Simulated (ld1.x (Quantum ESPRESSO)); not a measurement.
## Logarithmic derivatives: Sc (Z = 21), TM semilocal

ld1.x (Quantum ESPRESSO) 7.5 input, shortened:

```
&input
   title='Sc', zed=21., rel=1, dft='PZ', iswitch=3,
   config='[Ar] 3d1 4s2 4p0'
 /
 &inputp
   pseudotype=1, tm=.true., lloc=2,
   nlcc=.false.
 /
3
3S  1  0   2.00   0.00  1.75  1.75  0.0
3P  2  1   6.00   0.00  1.35  1.35  0.0
3D  3  2   1.00   0.00  1.80  1.80  0.0
 &test
   configts(1)='3s2 3p6 3d1 4s2 4p0'
 /
```

Occupied shells without a wave of their own: 4s. They enter only through the test configuration that unscreens the potential.

The phase is arctan(r·u′/u) with u = r·R(r), unwrapped; energies in Ry, scanned from -6 to 5 Ry. A pole is an energy at which the radial function vanishes at the test radius. The pseudo phase is shifted by a multiple of π to meet the all-electron one at the reference energy, and phase errors are pseudo minus all-electron; the curves can meet again beyond the range given. Levels narrower than the energy grid can be missing from the lists of poles.

| channel | radius (bohr) | reference energy (Ry) | poles, all-electron | poles, pseudo | unbroken range about the reference energy with phases within 0.05 rad | phase error 1 Ry above the reference energy (rad) |
| --- | --- | --- | --- | --- | --- | --- |
| s | 1.94 | -4.02 | -3.57 | -3.58 | below -1.0 | -0.008 |
| p | 1.94 | -2.47 | -1.82 | -1.82 | below 2.4 | -0.001 |
| d | 1.94 | -0.25 | 0.84 | 0.90 | below 2.4 | +0.012 |

The potential misses its own reference levels by up to 0.6 eV.

Phases in the s channel:

```csv
E (Ry),all-electron,pseudo
-6.00,1.263,1.258
-5.74,1.238,1.232
-5.48,1.203,1.197
-5.22,1.151,1.143
-4.96,1.062,1.052
-4.70,0.870,0.854
-4.44,0.269,0.244
-4.18,-0.920,-0.923
-3.92,-1.377,-1.377
-3.66,-1.537,-1.540
-3.40,-1.618,-1.623
-3.14,-1.669,-1.675
-2.88,-1.705,-1.714
-2.62,-1.734,-1.746
-2.36,-1.759,-1.774
-2.10,-1.782,-1.800
-1.84,-1.804,-1.826
-1.58,-1.826,-1.854
-1.32,-1.849,-1.884
-1.06,-1.873,-1.918
-0.80,-1.900,-1.957
-0.54,-1.930,-2.005
-0.28,-1.964,-2.065
-0.02,-2.004,-2.142
0.24,-2.052,-2.247
0.50,-2.111,-2.395
0.76,-2.186,-2.610
1.02,-2.283,-2.915
1.28,-2.411,-3.292
1.54,-2.583,-3.657
1.80,-2.811,-3.938
2.06,-3.092,-4.133
2.32,-3.395,-4.268
2.58,-3.670,-4.364
2.84,-3.890,-4.436
3.10,-4.055,-4.490
3.36,-4.178,-4.534
3.62,-4.271,-4.570
3.88,-4.343,-4.600
4.14,-4.399,-4.626
4.40,-4.445,-4.649
4.66,-4.483,-4.669
4.92,-4.514,-4.687
```

The run behind this took 3.1 s of wall time on one thread (processor not recorded).
